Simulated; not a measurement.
All-electron atom: Pa II in [Rn] 5f2 6d0.5 7s1.5 (fractional occupations, a model configuration). Method: scalar-relativistic Kohn-Sham, r2SCAN, spin-unpolarised, spherical densities, finite nucleus; meta-GGA in the generalised Kohn-Sham scheme; Fermi nuclear charge, rms radius 5.6995 fm; computed with a radial shooting solver on a logarithmic mesh with Libxc functionals.

Local quantities along the radius. ELF = 1/(1 + alpha^2) is the electron localisation function; alpha = (tau - tau_W)/tau_unif compares the Pauli kinetic energy density with that of the uniform gas; s = |grad rho|/(2 (3 pi^2)^(1/3) rho^(4/3)) is the reduced gradient. tau is taken from the large components.

| r (bohr) | ELF | alpha | s |
|---|---|---|---|
| 0.0005507 | 1.000 | 0.01749 | 1.284 |
| 0.0007584 | 1.000 | 0.01915 | 1.072 |
| 0.001036 | 1.000 | 0.02154 | 0.9154 |
| 0.001427 | 0.999 | 0.02526 | 0.7973 |
| 0.001965 | 0.999 | 0.03117 | 0.7159 |
| 0.002684 | 0.998 | 0.04076 | 0.6670 |
| 0.003697 | 0.997 | 0.05840 | 0.6453 |
| 0.005091 | 0.991 | 0.09340 | 0.6515 |
| 0.006955 | 0.973 | 0.1682 | 0.6830 |
| 0.009578 | 0.889 | 0.3541 | 0.7300 |
| 0.01319 | 0.613 | 0.7945 | 0.7343 |
| 0.01816 | 0.349 | 1.366 | 0.5676 |
| 0.02482 | 0.423 | 1.167 | 0.3261 |
| 0.03417 | 0.686 | 0.6763 | 0.2980 |
| 0.04706 | 0.719 | 0.6259 | 0.4201 |
| 0.0643 | 0.439 | 1.131 | 0.4576 |
| 0.08854 | 0.419 | 1.179 | 0.2262 |
| 0.1219 | 0.699 | 0.6558 | 0.2843 |
| 0.1666 | 0.499 | 1.001 | 0.4662 |
| 0.2294 | 0.368 | 1.311 | 0.1850 |
| 0.3159 | 0.714 | 0.6331 | 0.2752 |
| 0.4316 | 0.501 | 0.9986 | 0.5431 |
| 0.5944 | 0.384 | 1.267 | 0.3465 |
| 0.8185 | 0.647 | 0.7394 | 0.4474 |
| 1.118 | 0.387 | 1.258 | 0.5977 |
| 1.54 | 0.515 | 0.9697 | 0.5412 |
| 2.121 | 0.529 | 0.9441 | 0.8604 |
| 2.897 | 0.192 | 2.051 | 1.163 |
| 3.99 | 0.298 | 1.536 | 1.305 |
| 5.494 | 0.478 | 1.045 | 2.742 |
| 7.506 | 0.125 | 2.650 | 8.207 |
| 10.34 | 0.001 | 27.54 | 37.95 |

On this mesh the ELF has minima near r = 0.021, 0.075, 0.20, 0.51, 1.3, 3.4 bohr, which separate the shells, and maxima near 0.040 (0.74), 0.12 (0.70), 0.32 (0.71), 0.82 (0.65), 1.8 (0.60), 5.5 (0.48).

Self-consistent cycle (total energy in hartree, residual of the potential): 1: -27184.49146, 1e+01; 2: -27191.41957, 6e+00; 3: -27193.28209, 1e+00; 4: -27193.53067, 1e-01; 5: -27193.56898, 2e-01; 6: -27193.57333, 4e-02; 7: -27193.57451, 1e-03; 8: -27193.57452, 2e-04; 9: -27193.57452, 9e-05; 10: -27193.57452, 2e-05; 11: -27193.57452, 6e-06.

Time and hardware: the calculation behind this took 0.19 s of wall time on one thread of Intel Xeon Platinum 8488C. The host was shared with other jobs.
